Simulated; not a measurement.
Species: hydrogen fluoride with 1 H2O, sum formula H3OF (charge 0, singlet). 
Geometry from a B3LYP-D3(BJ)/def2-TZVP optimisation:
SMILES: F.O
```xyz
5

F      0.4907     0.3324    -1.2712
H      0.0969     0.1289    -0.4371
O     -0.5016    -0.2696     1.0929
H     -0.3958    -1.1993     1.3235
H     -0.1045     0.2356     1.8112
```
Charge 0, spin multiplicity 1.

Basis-set convergence of Hartree-Fock and MP2 correlation energies (hartree) with the program. Cores are frozen in the correlated levels unless marked. Spin-orbit coupling is left out. Non-relativistic.

```csv
basis,functions,E(HF),"E(corr, MP2)"
def2-SVP,43,-175.90796,-0.40460
def2-TZVPP,104,-176.13841,-0.53535
def2-QZVPP,204,-176.14708,-0.58323
```

Extrapolating the two largest sets (X = 3 and 4) as X^-3: E(corr) = (64·(-0.58323) - 27·(-0.53535))/37 = -0.6182 Eh, an estimate of the basis-set limit. The largest set recovers 94.3 % of it, the smallest 65.5 %.
